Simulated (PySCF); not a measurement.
## Unknown compound

The spectra below were simulated for a compound C7H10.

¹H NMR (400 MHz, computed): δ 7.58 (qd, J = 2.9, 1.6 Hz, 1H), 3.72 (d, J = 1.6 Hz, 1H), 3.68 (d, J = 3.2 Hz, 1H), 2.27 (td, J = 7.9, 2.8 Hz, 2H), 1.61 (sext, J = 8.2 Hz, 2H), 1.13 (t, J = 8.3 Hz, 3H).

¹³C{¹H} NMR (computed): δ 157.0 (C), 132.8 (CH), 131.5 (C), 62.2 (CH2), 30.1 (CH2), 22.5 (CH2), 15.5 (CH3).

[PySCF: NMR shieldings at CAM-B3LYP/pcSseg-1/GIAO; spin–spin couplings from B3LYP/pcJ-1 (without the spin–dipole term); structure optimised with PBE0-D3(BJ)/def2-SVP; a single conformation; relativity neglected; fast rotation and ring inversion assumed for equivalent nuclei; gas phase]

Referencing at the same level of theory: ¹H, ¹³C vs TMS.

Q: Which candidate is it?
A. C=CC(=C)/C=C/C
B. CC1=CCC=CC1
C. C=C1C=C1CCC

A: C. 

- Rings plus π bonds: 3 (1 ring in the answer).
- 7 carbon signals for 7 carbons: no two carbons are equivalent.
- Carbon types of the structure: 2 × C, 1 × CH, 3 × CH2, 1 × CH3, which accounts for all hydrogens.
- δC 157.0, 131.5: fully substituted alkene carbon; the olefinic region.
- δC 132.8: alkene CH; as expected for a trigonal carbon in a double bond.
- δC 62.2: terminal =CH2 carbon.
- δC 30.1: allylic sp3 CH2; aliphatic region, no heteroatom directly attached.
- δC 22.5: sp3 CH2; aliphatic region, no heteroatom directly attached.
- The protons at 1.61 and 1.13 share a coupling of 8.3 Hz (vicinal).
- The protons at 2.27 and 1.61 share a coupling of 7.9 Hz (vicinal).

The others: C=CC(=C)/C=C/C would give 8 signals for carbon-bound and other non-exchanging H, not 6; CC1=CCC=CC1 has carbons computed at 141.6, 135.1, 134.8, 129.2, 32.8, 29.6, 25.6, with a different DEPT pattern.

Multiplet labels drop couplings under 1 Hz and merge nearly equal ones. Unscaled 3J(H,H) at this level run about 10 % above measured values. Shifts are as computed, not scaled to solution data. Of 1211 compounds with measured shifts, 218 miss one by over three times the rms of a fit or turn the order of signals round; such compounds aren't used in these exercises. Vicinal H,H couplings across rotating CH2–CH2 and CH–CH2 bonds are estimated from the computed gauche and anti values for equal rotamer populations, (2 J gauche + J anti)/3.

Wall-clock times with 17 atoms in the input: CAM-B3LYP/pcSseg-1 NMR shielding (3 runs), 24 to 30 s each; B3LYP/pcJ-1 indirect spin-spin coupling, 83 s. They ran on one thread (processor not recorded). Each time covers all that its run computed.
